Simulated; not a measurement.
Two structures of CH7AlO3, singlet, reached by relaxing down either side of one saddle point (PBE0-D4/def2-TZVP). Energies are electronic, without zero-point energy. Program: an electronic-structure code. Basis: def2-TZVPP and def2-QZVPP. Cores are frozen in the correlated methods. Extrapolation: Hartree–Fock as exp(−7.88 √X), correlation as X^−2.97. First:

```csv
atom,x (Å),y (Å),z (Å)
Al1,-0.2313,-0.3928,-0.0859
C2,1.2111,0.4231,-1.1191
O3,-1.5168,-1.0257,-1.0208
O4,0.0963,-1.0974,1.4748
H5,-0.4677,1.9695,0.9028
O6,-0.9333,1.1333,1.0045
H7,0.8341,1.1438,-1.8520
H8,1.9509,0.9343,-0.4945
H9,1.7556,-0.3368,-1.6889
H10,-2.2593,-1.4814,-0.6304
H11,0.2556,-2.0224,1.6415
H12,-0.6952,0.7525,1.8679
```

Second:

Al1  (-0.901, -0.418, 0.727)
C2  (1.184, 0.857, -1.064)
O3  (-1.842, -0.715, -0.645)
O4  (0.173, -1.531, 1.424)
H5  (0.457, 1.500, -0.564)
O6  (-1.186, 1.039, 1.533)
H7  (0.782, 0.527, -2.021)
H8  (2.098, 1.430, -1.221)
H9  (1.435, -0.011, -0.447)
H10  (-1.787, -1.507, -1.173)
H11  (0.335, -2.412, 1.095)
H12  (-0.747, 1.241, 2.357)
(Å)

(1) Which bonds change from the first to the second?

(2) Give the saddle point's structure and its height above each. (Judge from chemistry; the value comes from the calculation.)

The T1 diagnostic stays at or below 0.012.

## Answers

(1) CH₅AlO₂ ([CH3][Al]([OH])[OH]) + H₂O → AlH₃O₃ ([OH][Al]([OH])[OH]) + CH₄; bonds formed: C2–H5; dative contacts that become bonds: Al1–O6; bonds broken: Al1–C2, H5–O6.

(2) Computed: 0.922 eV above the first and 1.517 eV above the second (CCSD(T) at an estimated basis limit (MP2 extrapolated from triple and quadruple zeta, plus CCSD(T) − MP2 in triple zeta)).
```csv
atom,x (Å),y (Å),z (Å)
Al1,-0.4600,-0.4070,0.1713
C2,1.0198,0.6844,-0.8505
O3,-1.5909,-0.9019,-0.9975
O4,0.1353,-1.4389,1.3942
H5,0.2085,1.2525,0.2372
O6,-0.7272,1.2196,0.9987
H7,0.6247,0.6770,-1.8692
H8,1.5395,1.6423,-0.7315
H9,1.8087,-0.0694,-0.7568
H10,-2.2719,-1.5500,-0.8347
H11,0.1936,-2.3872,1.3119
H12,-0.4800,1.2786,1.9269
```

The step is the kind of ligand exchange by which a precursor binds to a hydroxyl group, or is hydrolysed, in atomic layer deposition of oxides.

Labels in which every atom is bracketed show which atoms are joined, not bond orders.

For scale, one of the runs: CCSD(T)/def2-TZVPP, 264 basis functions, launched by `dft run in.yaml --threads 8 --pin off --events-out ev --progress --plain --max-ram 19148MiB`. The run took 33 s on 8 CPU threads of an AMD EPYC 9R45 (shared host), with 6.7 GiB of host memory at its peak.
